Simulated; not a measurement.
The numbers below are computed, except where a source is named.
Am4+, 91 electrons, occupied as [Hg] 5f6 6p5 (not the ground configuration). Code: a radial shooting solver on a logarithmic mesh with Libxc functionals. Model: Dirac Kohn-Sham, LDA (Slater exchange, VWN5 correlation), spin-unpolarised, spherical densities, finite nucleus; open shells are shared between the two j in proportion to 2j + 1; Fermi nuclear charge, rms radius 5.9048 fm. Some entries of the table are withheld. Estimate them.

orbital     occ.  eigenvalue (eV)  r(max) (bohr)
1s1/2          2        -125029.2       0.007671
2s1/2          2        -23675.74        0.04625
2p1/2          2        -22892.51        0.03266
2p3/2          4        -18403.05        0.04200
3s1/2          2        -6068.603         0.1308
3p1/2          2        -5704.030         0.1207
3p3/2          4        -4661.055         0.1392
3d3/2          4              (1)         0.1067
3d5/2          6              (2)         0.1115
4s1/2          2        -1604.361         0.2904
4p1/2          2        -1437.089         0.2858
4p3/2          4        -1160.491         0.3214
4d3/2          4        -892.3986            (3)
4d5/2          6        -842.0395            (4)
4f5/2          6              (5)         0.2685
4f7/2          8              (6)         0.2729
5s1/2          2        -392.9970         0.5976
5p1/2          2        -326.0106         0.6123
5p3/2          4        -257.4542         0.6851
5d3/2          4        -158.7077         0.7339
5d5/2          6        -148.4678         0.7575
6s1/2          2         -90.7289          1.257
6p1/2    1.66667              (7)          1.359
6p3/2    3.33333              (8)          1.546
5f5/2    2.57143         -43.5793         0.9370
5f7/2    3.42857         -42.2450         0.9549

Answer. 
(1) 3d3/2 eigenvalue (eV): -4076.533
(2) 3d5/2 eigenvalue (eV): -3868.567
(3) 4d3/2 r(max) (bohr): 0.3085
(4) 4d5/2 r(max) (bohr): 0.3186
(5) 4f5/2 eigenvalue (eV): -488.7882
(6) 4f7/2 eigenvalue (eV): -475.2982
(7) 6p1/2 eigenvalue (eV): -70.4720
(8) 6p3/2 eigenvalue (eV): -58.4224

Time and hardware: the run behind this took 0.29 s of wall time on one thread (processor not recorded).
